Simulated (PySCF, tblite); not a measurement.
Isomers of C5H13ClOSi2, one GFN2-xTB conformer each. Single-point energies are computed at PBE0/pcSseg-1 (PySCF, gas phase, no added dispersion term), electronic only.

Problem. Rank them by PBE0/pcSseg-1 energy, lowest first (kJ/mol).
A. `[CH2:1]=[C:2]([Cl:3])[CH2:4][O:5][SiH2:6][SiH:7]([CH3:8])[CH3:9]` with C1–C2–C4–O5 1°, C2–C4–O5–Si6 -176°, C4–O5–Si6–Si7 180°, O5–Si6–Si7–C8 -63°
B. `[CH3:1][CH2:2][O:3]/[C:4](=[CH:5]/[SiH3:6])[SiH2:7][CH2:8][Cl:9]` with C1–C2–O3–C4 180°, C2–O3–C4–C5 0°, O3–C4–Si7–C8 -73°, C4–Si7–C8–Cl9 -64°
C. `[CH3:1][CH:2]([CH3:3])[C@@H:4]1[CH2:5][SiH2:6][O:7][Si@H:8]1[Cl:9]` with C1–C2–C4–C5 178°, C2–C4–C5–Si6 -157°, C4–C5–Si6–O7 24°, C5–Si6–O7–Si8 -8°, Si6–O7–Si8–Cl9 -126°
D. `[CH3:1][CH2:2][CH2:3][C@@H:4]1[CH2:5][SiH2:6][O:7][Si@@H:8]1[Cl:9]` with C1–C2–C3–C4 64°, C2–C3–C4–C5 180°, C3–C4–C5–Si6 -159°, C4–C5–Si6–O7 25°, C5–Si6–O7–Si8 -7°, Si6–O7–Si8–Cl9 109°
E. `[CH3:1][CH2:2][O:3]/[C:4](=[CH:5]\[SiH3:6])[SiH2:7][CH2:8][Cl:9]` with C1–C2–O3–C4 178°, C2–O3–C4–C5 166°, O3–C4–Si7–C8 -179°, C4–Si7–C8–Cl9 -67°
F. `[SiH3:1][O:2][Si@H:3]([Cl:4])[CH2:5][CH:6]1[CH2:7][CH2:8][CH2:9]1` with Si1–O2–Si3–Cl4 75°, O2–Si3–C5–C6 48°, Si3–C5–C6–C7 74°, C5–C6–C7–C8 133°, C6–C7–C8–C9 -13°, C7–C8–C9–C6 13°, C5–C6–C9–C8 -134°
G. `[CH3:1][C@@H:2]1[CH2:3][CH2:4][Si@:5]([Cl:6])([O:7][SiH3:8])[CH2:9]1` with C4–Si5–O7–Si8 79°, C1–C2–C3–C4 -71°, C2–C3–C4–Si5 -35°, C3–C4–Si5–Cl6 -109°, C4–Si5–C9–C2 15°
H. `[CH2:1]=[C:2]([Cl:3])[SiH2:4][O:5][CH2:6][SiH:7]([CH3:8])[CH3:9]` with C1–C2–Si4–O5 0°, C2–Si4–O5–C6 180°, Si4–O5–C6–Si7 180°, O5–C6–Si7–C8 60°

Solution. G (0.0), C (21.9), D (23.2), F (118.2), H (349.2), A (360.9), B (495.9), E (503.2).

As drawn, the lowest has an Si–O bond, which the highest lacks; the highest has a C=C bond outside aromatic rings, which the lowest lacks. Neighbours about 10 kJ/mol apart or less (CC(C)[C@@H]1C[SiH2]O[Si@H]1Cl and CCC[C@@H]1C[SiH2]O[Si@@H]1Cl; CCO/C(=C/[SiH3])[SiH2]CCl and CCO/C(=C\[SiH3])[SiH2]CCl) can change places with a better method, another conformer or zero-point energy. CCO/C(=C/[SiH3])[SiH2]CCl and CCO/C(=C\[SiH3])[SiH2]CCl are stereoisomers, 7.3 kJ/mol apart in the conformers taken. GFN2-xTB itself gives, in the same order: 0.0, 17.9, 24.5, 26.0, 415.3, 407.0, 524.7, 529.5. Both levels put the same isomer lowest; measured from each level's own lowest isomer, the values differ by up to 92.2 kJ/mol ([SiH3]O[Si@H](Cl)CC1CCC1: 26.0 against 118.2).

Problem. Which frontier levels, dipoles and rotational constants go with these structures?

Solution. 
```json
{"SMILES": "C[C@@H]1CC[Si@](Cl)(O[SiH3])C1", "HOMO (eV, PBE0/pcSseg-1)": "-7.73", "LUMO (eV)": "0.21", "dipole (D)": "1.56", "A, B, C (MHz)": "1215, 765.0, 561.3"}
{"SMILES": "CC(C)[C@@H]1C[SiH2]O[Si@H]1Cl", "HOMO (eV, PBE0/pcSseg-1)": "-7.99", "LUMO (eV)": "0.38", "dipole (D)": "2.89", "A, B, C (MHz)": "1103, 898.8, 537.3"}
{"SMILES": "CCC[C@@H]1C[SiH2]O[Si@@H]1Cl", "HOMO (eV, PBE0/pcSseg-1)": "-8.16", "LUMO (eV)": "0.39", "dipole (D)": "2.59", "A, B, C (MHz)": "1257, 763.6, 565.1"}
{"SMILES": "[SiH3]O[Si@H](Cl)CC1CCC1", "HOMO (eV, PBE0/pcSseg-1)": "-7.89", "LUMO (eV)": "0.15", "dipole (D)": "1.86", "A, B, C (MHz)": "1146, 673.6, 526.3"}
{"SMILES": "C=C(Cl)[SiH2]OC[SiH](C)C", "HOMO (eV, PBE0/pcSseg-1)": "-7.48", "LUMO (eV)": "-0.45", "dipole (D)": "2.25", "A, B, C (MHz)": "2000, 398.1, 374.1"}
{"SMILES": "C=C(Cl)CO[SiH2][SiH](C)C", "HOMO (eV, PBE0/pcSseg-1)": "-7.39", "LUMO (eV)": "-0.36", "dipole (D)": "1.77", "A, B, C (MHz)": "2488, 345.4, 314.9"}
{"SMILES": "CCO/C(=C/[SiH3])[SiH2]CCl", "HOMO (eV, PBE0/pcSseg-1)": "-6.97", "LUMO (eV)": "-0.56", "dipole (D)": "2.62", "A, B, C (MHz)": "926.5, 656.5, 472.0"}
{"SMILES": "CCO/C(=C\\[SiH3])[SiH2]CCl", "HOMO (eV, PBE0/pcSseg-1)": "-6.79", "LUMO (eV)": "-0.58", "dipole (D)": "3.04", "A, B, C (MHz)": "1163, 557.5, 408.5"}
```

Problem. What happens when harmonic zero-point energies from GFN2-xTB frequencies are added?

Solution. 
```csv
SMILES,ZPE (kJ/mol),electronic (kJ/mol),with ZPE (kJ/mol)
C[C@@H]1CC[Si@](Cl)(O[SiH3])C1,445.0,0.0,0.0
CC(C)[C@@H]1C[SiH2]O[Si@H]1Cl,446.8,21.9,23.7
CCC[C@@H]1C[SiH2]O[Si@@H]1Cl,448.2,23.2,26.4
[SiH3]O[Si@H](Cl)CC1CCC1,438.0,118.2,111.2
C=C(Cl)[SiH2]OC[SiH](C)C,424.7,349.2,329.0
C=C(Cl)CO[SiH2][SiH](C)C,425.8,360.9,341.6
CCO/C(=C/[SiH3])[SiH2]CCl,417.0,495.9,467.9
CCO/C(=C\[SiH3])[SiH2]CCl,417.2,503.2,475.5
```

The zero-point energies span 31.2 kJ/mol. The order is unchanged.

Problem. As an exercise, what shares would exp(−E/RT) give at 2000 K from these electronic energies alone (no entropy, no degeneracies)?

Solution. RT = 16.629 kJ/mol: C[C@@H]1CC[Si@](Cl)(O[SiH3])C1 65.9 %, CC(C)[C@@H]1C[SiH2]O[Si@H]1Cl 17.7 %, CCC[C@@H]1C[SiH2]O[Si@@H]1Cl 16.3 %, [SiH3]O[Si@H](Cl)CC1CCC1 0.1 %, C=C(Cl)[SiH2]OC[SiH](C)C under 0.1 %, C=C(Cl)CO[SiH2][SiH](C)C under 0.1 %, CCO/C(=C/[SiH3])[SiH2]CCl under 0.1 %, CCO/C(=C\[SiH3])[SiH2]CCl under 0.1 %.

Wall times with 22 atoms in the input: PBE0/pcSseg-1 NMR shielding in PySCF (8 runs), 66 s to 2.3 min each. They ran on one thread of various Arm Neoverse and Intel Xeon processors. The hosts were shared, so the times are rough.
